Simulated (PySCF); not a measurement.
**Ionisation energy of Ra⁵⁸⁺ by level of theory**

Ra⁵⁸⁺ [Ar] 3d10 4s2 → Ra⁵⁹⁺ [Ar] 3d10 4s1 [4s1/2^1, M_J = 1/2], as a difference of total energies. Computed with PySCF 2.14 in an uncontracted even-tempered set (16 s from 9.9 bohr⁻², ratio 2.8; 13 p from 13 bohr⁻², ratio 2.8; 8 d from 23 bohr⁻², ratio 2.8; 4 f from 51 bohr⁻², ratio 3), with the two-component X2C-1e Hamiltonian. Correlated levels: [Ne] frozen; the 72 highest virtual spinors dropped. "Screened" scales the spin-orbit matrix elements by Boettger's factors to mimic the two-electron term; Breit and QED terms are absent.

```tsv
method	ionisation energy (eV)
GHF (spin-free)	3936.7
GMP2 (spin-free)	3939.5
GHF (screened spin-orbit)	3935.8
GMP2 (screened spin-orbit)	3938.7
```

Question: How much does correlation contribute at GMP2 (screened spin-orbit)?

Answer: 3938.7 − (3935.8) = 2.9 eV, measured against GHF (screened spin-orbit).

Breit and QED terms and the two-electron picture change are absent.

For comparison: 3959 ± 6 eV (theoretical estimate listed by NIST; NIST Atomic Spectra Database, ionization energies).
